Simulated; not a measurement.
All-electron atom: No+ in [Rn] 5f14 7s1 (the NIST ground configuration).

Calculated with a radial shooting solver on a logarithmic mesh with Libxc functionals: non-relativistic Kohn-Sham, PBE, spin-polarised, spherical densities, point nucleus; open shells are filled with parallel spins first (spin-orbit coupling, left out, can overturn this in heavy ions); relativity is left out, which matters for an element this heavy.

Energy parts (hartree):
| part | energy |
|---|---|
| total | -32794.3841 |
| kinetic | 32788.4246 |
| electron-nucleus | -77830.0012 |
| Hartree | 12763.9277 |
| exchange-correlation | -516.7351 |

Orbitals (lengths in bohr, moments of r in powers of bohr; <r^-3> diverges for s and p1/2):
1s up: occ. 1; eigenvalue (hartree) -4573.989; <r> 0.01481
1s down: occ. 1; eigenvalue (hartree) -4573.989; <r> 0.01481
2s up: occ. 1; eigenvalue (hartree) -809.8967; <r> 0.06176
2s down: occ. 1; eigenvalue (hartree) -809.8966; <r> 0.06176
2p up: occ. 3; eigenvalue (hartree) -786.3440; <r> 0.05201; <r^-3> 38840
2p down: occ. 3; eigenvalue (hartree) -786.3439; <r> 0.05201; <r^-3> 38840
3s up: occ. 1; eigenvalue (hartree) -210.8684; <r> 0.1525
3s down: occ. 1; eigenvalue (hartree) -210.8683; <r> 0.1525
3p up: occ. 3; eigenvalue (hartree) -199.0744; <r> 0.1443; <r^-3> 8992
3p down: occ. 3; eigenvalue (hartree) -199.0744; <r> 0.1443; <r^-3> 8992
3d up: occ. 5; eigenvalue (hartree) -177.0341; <r> 0.1245; <r^-3> 1656
3d down: occ. 5; eigenvalue (hartree) -177.0341; <r> 0.1245; <r^-3> 1656
4s up: occ. 1; eigenvalue (hartree) -55.88829; <r> 0.3196
4s down: occ. 1; eigenvalue (hartree) -55.88814; <r> 0.3196
4p up: occ. 3; eigenvalue (hartree) -50.23928; <r> 0.3173; <r^-3> 2443
4p down: occ. 3; eigenvalue (hartree) -50.23913; <r> 0.3173; <r^-3> 2443
4d up: occ. 5; eigenvalue (hartree) -39.65117; <r> 0.3100; <r^-3> 419.2
4d down: occ. 5; eigenvalue (hartree) -39.65103; <r> 0.3100; <r^-3> 419.2
4f up: occ. 7; eigenvalue (hartree) -24.81558; <r> 0.2905; <r^-3> 114.3
4f down: occ. 7; eigenvalue (hartree) -24.81547; <r> 0.2905; <r^-3> 114.3
5s up: occ. 1; eigenvalue (hartree) -12.23356; <r> 0.6426
5s down: occ. 1; eigenvalue (hartree) -12.23337; <r> 0.6426
5p up: occ. 3; eigenvalue (hartree) -9.90299; <r> 0.6641; <r^-3> 631.2
5p down: occ. 3; eigenvalue (hartree) -9.90279; <r> 0.6641; <r^-3> 631.2
5d up: occ. 5; eigenvalue (hartree) -5.74821; <r> 0.7213; <r^-3> 92.73
5d down: occ. 5; eigenvalue (hartree) -5.74791; <r> 0.7213; <r^-3> 92.73
5f up: occ. 7; eigenvalue (hartree) -0.80019; <r> 0.9711; <r^-3> 14.68
5f down: occ. 7; eigenvalue (hartree) -0.79921; <r> 0.9699; <r^-3> 14.69
6s up: occ. 1; eigenvalue (hartree) -1.70592; <r> 1.486
6s down: occ. 1; eigenvalue (hartree) -1.70336; <r> 1.484
6p up: occ. 3; eigenvalue (hartree) -1.08592; <r> 1.689; <r^-3> 83.99
6p down: occ. 3; eigenvalue (hartree) -1.08164; <r> 1.683; <r^-3> 84.55
7s up: occ. 1; eigenvalue (hartree) -0.30373; <r> 4.098

The highest occupied level is 7s up at -8.265 eV. Virial ratio -V/T = 2.00018. Spin moment in Bohr magnetons: 1. Summed over all electrons, <r^2> = 72.54 bohr^2, which gives a Langevin (diamagnetic) susceptibility term of -57.4 x 10^-6 cm^3/mol. The density falls to 0.001 e/bohr^3 at r = 4.58 bohr. The spin density at the nucleus is 11.47 e/bohr^3 (1s 0.02, 2s 0.01, 3s 0.00, 4s 0.00, 5s 0.00, 6s -0.27, 7s 11.70).

The run behind this needed 0.87 s on one thread (processor not recorded).
